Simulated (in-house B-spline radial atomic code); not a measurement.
Checks on a self-consistent run for the plutonium ion Pu⁵⁺, [He] 2s1 2p6 3s2 3p6 3d10 4s2 4p6 4d10 4f14 5s2 5p6 5d10 5f4 6s2 6p6. Level of theory: Dirac-Hartree-Fock, average of configuration, Fermi nucleus of rms radius 5.8948 fm; calculated with an all-electron radial atomic-structure program (B-spline basis).

```json
{"orbital": "1s1/2", "q": "2", "ε (Eh)": "-4527.69778", "<1/r>": "127.257", "<r²>": "0.000246465", "small-component weight": "0.13386"}
{"orbital": "2s1/2", "q": "1", "ε (Eh)": "-869.72802", "<1/r>": "32.4025", "<r²>": "0.00361436", "small-component weight": "0.031794"}
{"orbital": "2p1/2", "q": "2", "ε (Eh)": "-838.69788", "<1/r>": "32.4036", "<r²>": "0.00246233", "small-component weight": "0.032026"}
{"orbital": "2p3/2", "q": "4", "ε (Eh)": "-680.39772", "<1/r>": "23.4442", "<r²>": "0.00361071", "small-component weight": "0.026888"}
{"orbital": "3s1/2", "q": "2", "ε (Eh)": "-227.04217", "<1/r>": "11.9013", "<r²>": "0.023068", "small-component weight": "0.011179"}
{"orbital": "3p1/2", "q": "2", "ε (Eh)": "-213.70966", "<1/r>": "11.7595", "<r²>": "0.0206324", "small-component weight": "0.011054"}
{"orbital": "3p3/2", "q": "4", "ε (Eh)": "-176.29553", "<1/r>": "9.38271", "<r²>": "0.0265827", "small-component weight": "0.0095486"}
{"orbital": "3d3/2", "q": "4", "ε (Eh)": "-154.91093", "<1/r>": "9.28637", "<r²>": "0.0198095", "small-component weight": "0.009439"}
{"orbital": "3d5/2", "q": "6", "ε (Eh)": "-147.32963", "<1/r>": "8.81153", "<r²>": "0.0213953", "small-component weight": "0.0090592"}
{"orbital": "4s1/2", "q": "2", "ε (Eh)": "-62.40326", "<1/r>": "5.09292", "<r²>": "0.105891", "small-component weight": "0.0040748"}
{"orbital": "4p1/2", "q": "2", "ε (Eh)": "-56.11846", "<1/r>": "4.97987", "<r²>": "0.104952", "small-component weight": "0.0039664"}
{"orbital": "4p3/2", "q": "4", "ε (Eh)": "-46.06813", "<1/r>": "4.18711", "<r²>": "0.13028", "small-component weight": "0.0034234"}
{"orbital": "4d3/2", "q": "4", "ε (Eh)": "-35.88092", "<1/r>": "4.01327", "<r²>": "0.128019", "small-component weight": "0.0032122"}
{"orbital": "4d5/2", "q": "6", "ε (Eh)": "-33.99765", "<1/r>": "3.847", "<r²>": "0.136074", "small-component weight": "0.0030714"}
{"orbital": "4f5/2", "q": "6", "ε (Eh)": "-20.31695", "<1/r>": "3.58926", "<r²>": "0.126985", "small-component weight": "0.0027227"}
{"orbital": "4f7/2", "q": "8", "ε (Eh)": "-19.81073", "<1/r>": "3.52599", "<r²>": "0.130878", "small-component weight": "0.0026632"}
{"orbital": "5s1/2", "q": "2", "ε (Eh)": "-16.37373", "<1/r>": "2.25931", "<r²>": "0.449335", "small-component weight": "0.0013139"}
{"orbital": "5p1/2", "q": "2", "ε (Eh)": "-13.74656", "<1/r>": "2.15281", "<r²>": "0.482868", "small-component weight": "0.0012221"}
{"orbital": "5p3/2", "q": "4", "ε (Eh)": "-11.27640", "<1/r>": "1.86483", "<r²>": "0.595216", "small-component weight": "0.0010358"}
{"orbital": "5d3/2", "q": "4", "ε (Eh)": "-7.22300", "<1/r>": "1.65364", "<r²>": "0.732127", "small-component weight": "0.00084473"}
{"orbital": "5d5/2", "q": "6", "ε (Eh)": "-6.83229", "<1/r>": "1.59055", "<r²>": "0.77965", "small-component weight": "0.00079844"}
{"orbital": "5f5/2", "q": "1.7143", "ε (Eh)": "-2.57598", "<1/r>": "1.16345", "<r²>": "1.44991", "small-component weight": "0.00045538"}
{"orbital": "5f7/2", "q": "2.2857", "ε (Eh)": "-2.52492", "<1/r>": "1.14092", "<r²>": "1.50318", "small-component weight": "0.00044042"}
{"orbital": "6s1/2", "q": "2", "ε (Eh)": "-4.31901", "<1/r>": "0.981496", "<r²>": "2.05912", "small-component weight": "0.00034285"}
{"orbital": "6p1/2", "q": "2", "ε (Eh)": "-3.40051", "<1/r>": "0.90059", "<r²>": "2.41063", "small-component weight": "0.00029648"}
{"orbital": "6p3/2", "q": "4", "ε (Eh)": "-2.89995", "<1/r>": "0.784833", "<r²>": "3.01363", "small-component weight": "0.00023809"}
```

Electron-electron repulsion V_ee = 10121.9803 hartree.

Q: What total energy follows from the eigenvalues?

A: The eigenvalues count the repulsion twice, so E = Σqε - V_ee = -18676.089 - 10121.980 = -28798.069 hartree; the run printed -28798.069.

Q: Does the Dirac virial theorem hold?

A: For a point nucleus E = -2c²Σq·w, with w the small-component weight. Here Σq·w = 0.76598 and c = 137.0360, so the ratio E/(-2c²Σq·w) is 1.001032; the finite nucleus accounts for the departure from 1.

Q: What diamagnetic shielding (Lamb formula) and susceptibility (Langevin formula) do the radii give?

A: σ = (α²/3)Σq<1/r> = 790.088/(3·137.036²) = 14024 ppm, and χ = -0.79199×10⁻⁶·Σq<r²> = -34.27×10⁻⁶ cm³/mol with Σq<r²> = 43.272 bohr². Both are non-relativistic formulas without the paramagnetism of open shells; for so heavy an element the full relativistic shielding is larger by tens of per cent and can be twice as large.

Run time: the calculation behind this took 1.4 s on one thread (processor not recorded).
